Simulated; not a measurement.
Values are calculated unless marked as measured or tabulated.
Sb II, 50 electrons, occupied as [Kr] 4d8 5s1 5p5 (not the ground configuration). Code: a radial shooting solver on a logarithmic mesh with Libxc functionals. Model: scalar-relativistic Kohn-Sham, SCAN, spin-polarised, spherical densities, finite nucleus; open shells are filled with parallel spins first (spin-orbit coupling, left out, can overturn this in heavy ions); meta-GGA in the generalised Kohn-Sham scheme; Fermi nuclear charge, rms radius 4.6802 fm.

X-ray form factor f0, the Fourier transform of the density (f0(0) = 50):

sin(theta)/lambda (1/angstrom)  f0 (electrons)
0.05                                    49.042
0.1                                     46.556
0.15                                    43.375
0.2                                     40.203
0.25                                    37.353
0.3                                     34.846
0.4                                     30.543
0.5                                     26.876
0.6                                     23.817
0.8                                     19.473
1                                       16.648
1.25                                    13.832
1.5                                     11.310
2                                        7.623

Run time: the run behind this took 0.25 s of wall time on one thread (processor not recorded).
